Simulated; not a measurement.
Results at the PBE0-D4/def2-TZVP geometry: size of the dipole moment (B3LYP/def2-TZVPP) 1.98 D; HOMO–LUMO gap (B3LYP/def2-TZVPP) 6.20 eV; LUMO energy (ωB97M-V/def2-TZVPP) 1.82 eV.

Each molecule was computed in one conformer, which needn't be the lowest.

Q: Which molecule gave them?
A. `[SiH3][SiH]1[SiH2]S1`
B. `NC/N=C/S`
C. `[SiH3][SiH]1B[SiH2]1`
D. `CSCO`

A: B. The others give `[SiH3][SiH]1[SiH2]S1`: 1.50, 5.99, 0.94; `[SiH3][SiH]1B[SiH2]1`: 0.81, 4.47, -0.05; `CSCO`: 0.30, 7.00, 2.58.

B3LYP here is the variant with VWN-RPA as its local correlation; programs differ in this.

Wall-clock times of runs on species here: PBE0-D4/def2-TZVP vibrational analysis (4 runs), 2 to 4 min each. They ran on 2 to 4 threads of various AMD EPYC and Arm Neoverse processors (where recorded). Some shared hosts; development build.
